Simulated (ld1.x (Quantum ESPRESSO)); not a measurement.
## What one change does to a pseudopotential (polonium, TM)

Po (Z = 84), norm-conserving Troullier–Martins (Kleinman–Bylander form), made with ld1.x (Quantum ESPRESSO) 7.5 (revPBE, fully relativistic). Core [Xe] 4f14 5d10, reference 6s2 6p2 (charge +2). Waves: 6s (bound): rc 1.40 bohr; 6p (bound): rc 2.35 bohr; 6d channel at -0.05 Ry: rc 1.80 bohr. Local part: all-electron potential smoothed inside 1.25 bohr (lloc = -1). Core correction: Bessel-smoothed model core inside 0.85 bohr.

Open shells are filled in proportion to 2j + 1 (rel_dist='average').

All-electron outer shells of the reference configuration (revPBE, scalar-relativistic, ld1.x):

```tsv
shell	level (eV)	outermost node (bohr)	outermost maximum (bohr)
6s	-33.89	0.95	1.77
6p	-21.07	1.10	2.16
```

Change: scalar-relativistic.

Cutoffs: the cutoffs (Ry, on a coarse ladder) from which the occupation-weighted sum of valence levels, in a spherical-Bessel basis at the reference potential, stays within 10 and 1 mRy of its value at 400 Ry; they do not see the model core or the augmentation charge, which bear on the density cutoff. Errors are all-electron minus pseudo energies relative to the spin-unpolarised reference configuration.

**Question.** Predict the effect on cutoff, ghosts and configuration errors.

**Answer.** The potential gets neither clearly harder nor softer (70 Ry and 180 Ry → 70 Ry and 180 Ry); both files keep a bound ghost (d, p, s); of the 7 tests that both files solve, the error grows in 1 and shrinks in 3 by more than 15 % and 0.3 meV (median size 41.6 → 40.1 meV).

| quantity | base | changed |
| --- | --- | --- |
| cutoff, loose | 70 Ry | 70 Ry |
| cutoff, tight | 180 Ry | 180 Ry |
| loose cutoff by channel (10 mRy a level) | s 40 Ry, p 25 Ry | s 40 Ry, p 8 Ry |
| bound ghosts | d3/2, d5/2, s, p3/2, p1/2 | d, s, p |
| error for 6s2 6p4, meV [ΔE -26.44 → -26.07 eV] | -37 | -21 |
| error for 6s2 6p3, meV [ΔE -17.12 → -16.92 eV] | -15 | -5.9 |
| error for 6s2 6p1, meV [ΔE 25.64 → 25.40 eV] | -34 | -45 |
| error for 6s0 6p6, meV [ΔE -3.84 → -2.88 eV] | -156 | -166 |
| error for 6s1 6p5, meV [ΔE -15.29 → -14.63 eV] | -47 | -40 |
| error for 6s2 6p4.3, meV [ΔE -27.86 → -27.44 eV] | -42 | -24 |
| error for 6s2 6p0, meV [ΔE 60.37 → 59.85 eV] | -185 | -206 |
| s: phases at 2.56 bohr within 0.05 rad from the reference energy up to (Ry; the scan ends near 5) | 0.5 | 0.5 |

 A true bound ghost makes a file unfit for plane-wave use even where its test errors are small: the radial tests pick states by their node count and pass the ghost by.

The phases are scanned on a grid, which can step over a narrow ghost, so a range of agreement may be shorter than given.

Of two timed runs behind this, the shorter took 1.6 s of wall time and the longer 2.1 s, on one thread (processor not recorded).
